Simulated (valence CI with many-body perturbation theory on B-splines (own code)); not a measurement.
# Energy levels of Hs94+

Calculated by valence CI with perturbative core correlation (CI+MBPT): four valence electrons over a frozen Dirac-Fock core [Ne], a basis of 11 s, 11 p, 10 d, 8 f, 5 g, 2 h functions for each j, with the one-electron correlation potential Σ1 (screened to all orders), the two-electron term Σ2, the three-electron term Σ3, Breit, model QED; selected single and double excitations, second order for the rest, scaled by the run's own slope (own B-spline code, finite nucleus).

The last digits are not significant, and no measured levels were compared; by estimate large intervals hold to a few tenths of a per cent, small ones and those within an open d or f shell to about a per cent. Among the levels kept, up to 690 cm⁻¹ of a level comes from second order outside the variational space, and about a tenth of that is noise between levels of different J, which matters for small intervals.

Levels 46 to 90 of 179, with energies above the lowest level, (3s^2 3p1/2^2) J=0. "Leading %" is the weight of the configuration and term that name the level; weights of strongly mixed levels are sums over their largest components and can fall short. In the jj column 3d3/2^4 stands for four electrons in 3d with j = 3/2.

```tsv
No.	Configuration	Term	J	E (eV)	Leading %	Second component	g	Leading jj
46	3s2 3p 3d	3D°	3	5738.1	68	29 % 3s2 3p 3d 1F°	1.201	3s^2 3p3/2 3d5/2 (99 %)
47	3s2 3p 3d	1P°	1	5757.4	61	28 % 3s2 3p 3d 3P°	1.063	3s^2 3p3/2 3d5/2 (99 %)
48	3s 3p 3d2	5G°	2	5854.4	34	25 % 3s 3p 3d2 3F°	0.691	3s 3p1/2 3d3/2^2 (75 %)
49	3p3 3d	3P°	0	5890.0	32	14 % 3p3 3d 5D°		3p1/2^2 3p3/2 3d3/2 (64 %)
50	3s 3p 3d2	3G°	3	5891.9	14	14 % 3s 3p 3d2 5G°	0.968	3s 3p1/2 3d3/2^2 (73 %)
51	3s 3p 3d2	5G°	2	5895.7	18	14 % 3p3 3d 3D°	0.855	3p1/2^2 3p3/2 3d3/2 (56 %)
52	3p3 3d	3D°	1	5904.2	28	22 % 3p3 3d 3P°	0.996	3p1/2^2 3p3/2 3d3/2 (80 %)
53	3p3 3d	3F°	3	5923.5	20	16 % 3p3 3d 3G°	1.021	3p1/2^2 3p3/2 3d3/2 (72 %)
54	3s 3p2 3d	5D	4	5954.4	45	35 % 3s 3p2 3d 5F	1.357	3s 3p1/2 3p3/2 3d5/2 (99 %)
55	3s 3p 3d2	3D°	1	5964.9	33	20 % 3s 3p 3d2 5F°	0.806	3s 3p1/2 3d3/2^2 (98 %)
56	3s 3p 3d2	3P°	0	5968.9	34	28 % 3s 3p 3d2 5D°		3s 3p1/2 3d3/2^2 (64 %)
57	3s 3p 3d2	3P°	1	5979.2	14	10 % 3s 3p 3d2 5F°	1.048	3s 3p1/2 3d3/2^2 (82 %)
58	3s 3p 3d2	3D°	2	5985.7	15	12 % 3s 3p 3d2 5F°	1.096	3s 3p1/2 3d3/2^2 (81 %)
59	3s 3p2 3d	3P	2	5988.4	34	17 % 3s 3p2 3d 5P	1.337	3s 3p1/2 3p3/2 3d5/2 (96 %)
60	3s 3p2 3d	3G	5	5990.4	65	35 % 3s 3p2 3d 5F	1.236	3s 3p1/2 3p3/2 3d5/2 (100 %)
61	3s 3p2 3d	3F	3	6003.0	36	35 % 3s 3p2 3d 5P	1.310	3s 3p1/2 3p3/2 3d5/2 (99 %)
62	3s 3p2 3d	3D	3	6019.5	58	15 % 3s 3p2 3d 3F	1.244	3s 3p1/2 3p3/2 3d5/2 (95 %)
63	3s 3p2 3d	3P	1	6025.7	32	28 % 3s 3p2 3d 3D	1.159	3s 3p1/2 3p3/2 3d5/2 (99 %)
64	3s 3p2 3d	3F	4	6027.6	41	31 % 3s 3p2 3d 1G	1.151	3s 3p1/2 3p3/2 3d5/2 (95 %)
65	3s 3p2 3d	1D	2	6034.0	34	16 % 3s 3p2 3d 3P	1.088	3s 3p1/2 3p3/2 3d5/2 (97 %)
66	3s 3p2 3d	3D	3	6041.5	30	18 % 3s2 3d2 3F	1.151	3s 3p1/2 3p3/2 3d5/2 (81 %)
67	3s 3p2 3d	3F	4	6044.3	49	20 % 3s 3p2 3d 3G	1.142	3s 3p1/2 3p3/2 3d5/2 (82 %)
68	3s 3p2 3d	3P	1	6049.0	20	18 % 3s2 3d2 3P	1.097	3s 3p1/2 3p3/2 3d5/2 (81 %)
69	3s2 3d2	3P	2	6067.5	15	13 % 3s 3p2 3d 1D	1.161	3s 3p1/2 3p3/2 3d5/2 (69 %)
70	3s 3p2 3d	3F	3	6070.6	21	20 % 3s 3p2 3d 1F	1.120	3s 3p1/2 3p3/2 3d5/2 (82 %)
71	3s 3p2 3d	3D	1	6071.6	29	22 % 3s 3p2 3d 3S	1.134	3s 3p1/2 3p3/2 3d5/2 (92 %)
72	3s 3p2 3d	3P	0	6075.3	54	41 % 3s 3p2 3d 1S		3s 3p1/2 3p3/2 3d5/2 (97 %)
73	3s 3p2 3d	3D	2	6089.6	33	27 % 3s 3p2 3d 3P	1.151	3s 3p1/2 3p3/2 3d5/2 (99 %)
74	3s2 3d2	3F	3	6126.0	57	13 % 3s 3p2 3d 3F	1.054	3s^2 3d3/2 3d5/2 (57 %)
75	3s2 3d2	1G	4	6135.7	60	18 % 3s2 3d2 3F	1.041	3s^2 3d3/2 3d5/2 (78 %)
76	3s2 3d2	3P	2	6139.4	33	16 % 3s2 3d2 1D	1.144	3s^2 3d3/2 3d5/2 (65 %)
77	3s2 3d2	3P	1	6146.4	73	10 % 3s 3p2 3d 3P	1.450	3s^2 3d3/2 3d5/2 (73 %)
78	3p2 3d2	3F	2	6251.2	41	20 % 3p2 3d2 5G	0.757	3p1/2^2 3d3/2^2 (99 %)
79	3p2 3d2	3P	0	6295.0	59	24 % 3p2 3d2 5D		3p1/2^2 3d3/2^2 (99 %)
80	3s 3p 3d2	5G°	3	6340.6	31	20 % 3s 3p 3d2 5F°	1.083	3s 3p1/2 3d3/2 3d5/2 (95 %)
81	3s 3p 3d2	3D°	2	6347.6	24	20 % 3s 3p 3d2 5D°	1.207	3s 3p1/2 3d3/2 3d5/2 (89 %)
82	3p3 3d	3F°	4	6349.5	20	12 % 3s 3p 3d2 3G°	1.133	3s 3p1/2 3d3/2 3d5/2 (58 %)
83	3s 3p 3d2	5D°	1	6357.1	36	34 % 3s 3p 3d2 5P°	1.748	3s 3p1/2 3d3/2 3d5/2 (98 %)
84	3s 3p 3d2	5G°	4	6363.3	25	18 % 3s 3p 3d2 3G°	1.147	3s 3p1/2 3d3/2 3d5/2 (65 %)
85	3p3 3d	3D°	2	6378.5	20	16 % 3p3 3d 3P°	1.165	3p1/2^2 3p3/2 3d5/2 (71 %)
86	3s 3p 3d2	3G°	5	6389.2	32	31 % 3s 3p 3d2 3H°	1.082	3s 3p1/2 3d3/2 3d5/2 (100 %)
87	3s 3p 3d2	3G°	3	6389.6	42	16 % 3s 3p 3d2 3F°	0.987	3s 3p1/2 3d3/2 3d5/2 (99 %)
88	3p3 3d	3D°	3	6394.2	19	9 % 3p3 3d 1F°	1.196	3p1/2^2 3p3/2 3d5/2 (57 %)
89	3s 3p 3d2	3H°	4	6396.2	45	22 % 3s 3p 3d2 1G°	0.926	3s 3p1/2 3d3/2 3d5/2 (93 %)
90	3s 3p 3d2	3D°	2	6401.7	25	11 % 3s 3p 3d2 1D°	1.019	3s 3p1/2 3d3/2 3d5/2 (98 %)
```

Cost: the run behind this needed 2.4 min of wall time on one thread of Arm Neoverse V1. The host was shared with other jobs, which can slow a run.
